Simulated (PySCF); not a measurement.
Field gradients from PBE0/pcSseg-1 densities (PySCF, non-relativistic) at GFN2-xTB geometries, isolated species, one conformer each; χzz is the principal value of largest magnitude, with Q(14N) = 0.02044 b, Q(17O) = −0.0256 b. Where η is near 1, a small change in the tensor can flip the sign of χzz. GFN2-xTB bond lengths can be off by several hundredths of an ångström, more for odd bonds, and the gradients follow them. With so small a basis the couplings can be 20 % off.

(1) These 14N couplings (χzz in MHz, η) are listed in rising order: (-5.402, 0.66); (-5.183, 0.39); (-4.565, 0.39); (-4.269, 0.09); (-2.675, 0.24); (-0.891, 0.74). Assign them to: N6 (silicon-bound nitrogen) in `[CH3:1][O:2][C@@H:3]1[CH:4]=[N:5][N:6]([SiH:7]([CH3:8])[CH3:9])[CH2:10]1`; the silicon-bound nitrogen of `CCCO[SiH](N)N`; the pyrrole-type nitrogen of `C=CCn1cpc(Cl)c1`; the nitrile nitrogen of `C[C@@H](CCC#N)S(=O)(=O)[O-]`; N2 (silicon-bound nitrogen) in `[CH3:1][N:2]([CH3:3])[SiH2:4][N:5]([CH3:6])[CH2:7][CH:8]([F:9])[F:10]`; the N-oxide nitrogen of `[O-][n+]1cccc(C2CC2)c1`.

(2) Rank these 17O sites by the size of the quadrupole coupling, smallest first.
A. The N-oxide oxygen of `[O-][n+]1cccc(C2CC2)c1`
B. The alcohol oxygen of `[H]/N=C\c1ccc(CO)cc1`
C. The silyl ether oxygen of `CC[Si](N)(N)OC`
D. O10 (oxygen bonded to S) in `[CH3:1][C@@H:2]([CH2:3][CH2:4][C:5]#[N:6])[S:7](=[O:8])(=[O:9])[O-:10]`

Results:

(1) -5.402 MHz, η 0.66: N6 (silicon-bound nitrogen) in `[CH3:1][O:2][C@@H:3]1[CH:4]=[N:5][N:6]([SiH:7]([CH3:8])[CH3:9])[CH2:10]1`; -5.183 MHz, η 0.39: N2 (silicon-bound nitrogen) in `[CH3:1][N:2]([CH3:3])[SiH2:4][N:5]([CH3:6])[CH2:7][CH:8]([F:9])[F:10]`; -4.565 MHz, η 0.39: the silicon-bound nitrogen of `CCCO[SiH](N)N`; -4.269 MHz, η 0.09: the nitrile nitrogen of `C[C@@H](CCC#N)S(=O)(=O)[O-]`; -2.675 MHz, η 0.24: the pyrrole-type nitrogen of `C=CCn1cpc(Cl)c1`; -0.891 MHz, η 0.74: the N-oxide nitrogen of `[O-][n+]1cccc(C2CC2)c1`.

(2) D (8.177 MHz), C (10.43 MHz), B (12.02 MHz), A (15.25 MHz).

All sites together:

```tsv
nucleus	site	Vzz (au)	η	χzz (MHz)
14N	N6 (silicon-bound nitrogen) in [CH3:1][O:2][C@@H:3]1[CH:4]=[N:5][N:6]([SiH:7]([CH3:8])[CH3:9])[CH2:10]1	-1.125	0.66	-5.402
14N	the silicon-bound nitrogen of CCCO[SiH](N)N	-0.951	0.39	-4.565
14N	the pyrrole-type nitrogen of C=CCn1cpc(Cl)c1	-0.557	0.24	-2.675
14N	the nitrile nitrogen of C[C@@H](CCC#N)S(=O)(=O)[O-]	-0.889	0.09	-4.269
14N	N2 (silicon-bound nitrogen) in [CH3:1][N:2]([CH3:3])[SiH2:4][N:5]([CH3:6])[CH2:7][CH:8]([F:9])[F:10]	-1.079	0.39	-5.183
14N	the N-oxide nitrogen of [O-][n+]1cccc(C2CC2)c1	-0.186	0.74	-0.891
17O	the silyl ether oxygen of CC[Si](N)(N)OC	1.734	0.32	-10.43
17O	the N-oxide oxygen of [O-][n+]1cccc(C2CC2)c1	2.536	0.67	-15.25
17O	the alcohol oxygen of [H]/N=C\c1ccc(CO)cc1	-1.999	0.92	12.02
17O	O10 (oxygen bonded to S) in [CH3:1][C@@H:2]([CH2:3][CH2:4][C:5]#[N:6])[S:7](=[O:8])(=[O:9])[O-:10]	1.359	0.22	-8.177
```

Time and hardware: 8 timed runs behind this (PBE0/pcSseg-1 NMR shielding; inputs of 16 to 24 atoms) needed 30 s to 1.9 min of wall time each (median 48 s), on one thread of Arm Neoverse V1 or Arm Neoverse V2 (where recorded). Some hosts were shared, so the times are rough.
